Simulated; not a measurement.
Values are calculated unless marked as measured or tabulated.
Kinetic energies: the exact non-interacting value of the Kohn-Sham orbitals and orbital-free approximations, in hartree. Species: Pb4+ [Xe] 4f14 5d10; Ne3+ [He] 2s2 2p3; B3+ [He]; Bh [Rn] 5f14 6d5 7s2; Og [Rn] 5f14 6d10 7s2 7p6. Level of theory: non-relativistic Kohn-Sham, PBE, spin-polarised, spherical densities, point nucleus (a radial shooting solver on a logarithmic mesh with Libxc functionals). Every spin shell is full or empty, so the densities are truly spherical. Functionals are evaluated on that one density, not self-consistently.

functional         Pb4+     Ne3+      B3+       Bh       Og
exact           19520.1  124.031  21.9369  36733.1  46322.7
Thomas-Fermi      18627   113.32   19.930    35194    44434
von Weizsacker   6854.6   93.758   21.937    11786    14386
TF + vW           25482   207.08   41.867    46981    58819
TF + vW/5         19998   132.07   24.317    37552    47311
LC94              19525   124.18   22.271    36749    46336
APBEK             19530   124.28   22.243    36754    46340
Perdew 92         19390   123.76   22.372    36507    46035
Thakkar           19368   124.17   22.322    36422    45910
Pearson           19359   120.59   21.277    36459    45979
LKT               22599   175.31   35.429    41977    52693
PG1               21920   167.17   33.797    40810    51268
DePristo-Kress    19482   123.40   22.376    36662    46223
Ernzerhof         19429   125.39   23.179    36570    46111

Run times: 5 timed runs behind this took 0.09 to 0.46 s of wall time each (median 0.32 s), on one thread (processor not recorded).
